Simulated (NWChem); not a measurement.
```json
[
 {"": "A", "SMILES": "C[NH][Al]([F])[F]", "formula": "CH4AlF2N", "geometry optimised at": "PBE-D3(BJ)/def2-SVP"},
 {"": "B", "SMILES": "[CH3][Sn][Br]", "formula": "CH3BrSn, singlet", "geometry optimised at": "PBE0/def2-SVP"},
 {"": "C", "SMILES": "[SiH2]1[SiH2][SiH2]O1", "formula": "Si3H6O", "geometry optimised at": "PBE0/def2-SVP"},
 {"": "D", "SMILES": "C=C(Cl)CC", "formula": "C4H7Cl", "geometry optimised at": "B3LYP/6-31G* (spherical d)"}
]
```

### Question
Rank by dipole moment, lowest first, as NWChem gives it at M06-2X/def2-SVP; def2 core potentials past Kr. Flexible species stand in one conformer each, which need not be the lowest.

### Answer
C (1.34 D), D (1.67 D), A (2.64 D), B (3.11 D)
